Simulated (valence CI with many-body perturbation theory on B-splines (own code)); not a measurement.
Mt¹⁰³⁺: what each term of the Hamiltonian does

Calculated by valence CI with perturbative core correlation (CI+MBPT): four valence electrons over a frozen Dirac-Fock core [He], radial functions for each j: 11 s, 11 p, 9 d, 7 f, 5 g, 2 h, 1 i, with the one-electron correlation potential Σ1, the two-electron term Σ2, the three-electron term Σ3, Breit, model QED; selected CI, second order for the rest (own B-spline code, finite nucleus).

The last digits are not significant, and no measured levels were compared; by estimate large intervals hold to a few tenths of a per cent, small ones and those within an open d or f shell to about a per cent. Among the levels kept, up to 280 cm⁻¹ of a level comes from second order outside the variational space, and about a tenth of that is noise between levels of different J, which matters for small intervals.

Each rung adds one term. CI alone is the Dirac-Coulomb CI over the frozen core; QED comes last and gives the full result, which names the levels. Energies are above (2s^2 2p1/2^2) J=0 on the same rung, in eV.

Levels are named by their leading jj configuration (3d3/2^4 stands for four electrons in 3d with j = 3/2), which in mixed levels can hold well under half, so a name can repeat and another be missing. Letters in brackets count levels of one name in rising energy.

| Level | CI alone | + Σ1 | + Σ2 | + Σ3 | + Breit | Full |
| --- | --- | --- | --- | --- | --- | --- |
| (2s^2 2p1/2 2p3/2) J=1 | 9766 | 9767 | 9767 | 9767 | 9637 | 9634 |
| (2s^2 2p1/2 2p3/2) J=2 | 9804 | 9805 | 9805 | 9804 | 9648 | 9645 |
| (2s 2p1/2^2 2p3/2) J=2 | 10325 | 10325 | 10324 | 10324 | 10263 | 10186 |
| (2s 2p1/2^2 2p3/2) J=1 | 10468 | 10468 | 10467 | 10467 | 10422 | 10345 |
| (2s^2 2p3/2^2) J=2 | 19651 | 19653 | 19653 | 19652 | 19399 | 19392 |
| (2s^2 2p3/2^2) J=0 | 19735 | 19737 | 19737 | 19737 | 19515 | 19507 |
| (2s 2p1/2 2p3/2^2) J=2 [a] | 20057 | 20058 | 20058 | 20057 | 19880 | 19800 |
| (2s 2p1/2 2p3/2^2) J=3 | 20144 | 20145 | 20145 | 20144 | 19918 | 19838 |
| (2s 2p1/2 2p3/2^2) J=0 | 20215 | 20216 | 20216 | 20215 | 20068 | 19988 |
| (2s 2p1/2 2p3/2^2) J=2 [b] | 20297 | 20298 | 20297 | 20296 | 20101 | 20021 |
| (2s 2p1/2 2p3/2^2) J=1 [a] | 20276 | 20277 | 20276 | 20276 | 20104 | 20023 |
| (2s 2p1/2 2p3/2^2) J=1 [b] | 20282 | 20283 | 20282 | 20282 | 20109 | 20029 |
| (2p1/2^2 2p3/2^2) J=2 | 20858 | 20858 | 20857 | 20856 | 20759 | 20607 |
| (2p1/2^2 2p3/2^2) J=0 | 20943 | 20943 | 20942 | 20942 | 20876 | 20723 |
| (2s^2 2p1/2 3s) J=0 | 28279 | 28280 | 28280 | 28280 | 28123 | 28129 |
| (2s^2 2p1/2 3s) J=1 | 28288 | 28289 | 28289 | 28289 | 28125 | 28131 |
| (2s^2 2p1/2 3p1/2) J=1 | 28434 | 28435 | 28435 | 28435 | 28291 | 28275 |
| (2s^2 2p1/2 3p1/2) J=0 | 28533 | 28533 | 28533 | 28533 | 28405 | 28389 |
| (2s 2p1/2^2 3s) J=1 | 28791 | 28791 | 28791 | 28790 | 28720 | 28653 |

Problem. How does the ionisation energy move along the ladder, and which term matters most?

Solution. CI alone 48753, + Σ1 48754, + Σ2 48754, + Σ3 48754, + Breit 48569, + QED 48549 eV. The largest step is Breit, -184 eV. NIST lists 48500 ± 500 eV (theoretical).

The calculation behind this took 2.5 min on one thread of Arm Neoverse V2. The host was shared with other jobs, which can slow a run.
